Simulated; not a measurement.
Isolated molecules relaxed with PBE0-D4/def2-TZVP; ΔE leaves out vibrations. CCSD(T)/CBS is the MP2 limit (def2-TZVPP, def2-QZVPP) plus CCSD(T) − MP2 in def2-TZVPP, frozen cores. DFT in def2-TZVPP. Each species was taken in one conformer, which may not be the lowest.

Consider the redistribution: `N[Si]1([AlH2])CO1` + `F[Si](F)(F)F` → `N[Si]1(F)CO1` + `F[Si](F)(F)[AlH2]`.

```json
{"level": "PBE0-D4", "ΔE (eV)": "0.10"}
{"level": "PBE", "ΔE (eV)": "0.08"}
{"level": "PBE0", "ΔE (eV)": "0.10"}
{"level": "CCSD/CBS(def2)", "ΔE (eV)": "0.09"}
```

(1) What does CCSD(T)/CBS give? (An estimate is asked.)

Largest T1 diagnostic among the species: 0.014.

## Answers

(1) The program gave: +0.11 eV. The listed levels differ from it by -0.01, -0.03, -0.01, -0.02 eV.

In def2-TZVPP, CCSD(T) changes the Hartree–Fock value by +0.09 eV (the triples alone add +0.02 eV) and MP2 changes it by +0.10 eV.

CCSD(T)/CBS has its own doubt, a few kJ/mol and more with outer-core shells, so smaller differences from it don't rank the levels.

Wall-clock times of runs on species here (5 to 11 atoms): PBE0-D4/def2-TZVPP single point (4 runs), 0.9 to 3.8 s each; PBE0-D4/def2-TZVP vibrational analysis (3 runs), 24 s to 2 min each. They ran on 2 to 4 threads of various Arm Neoverse and Intel Xeon processors. The hosts were shared, and the program was a development build.
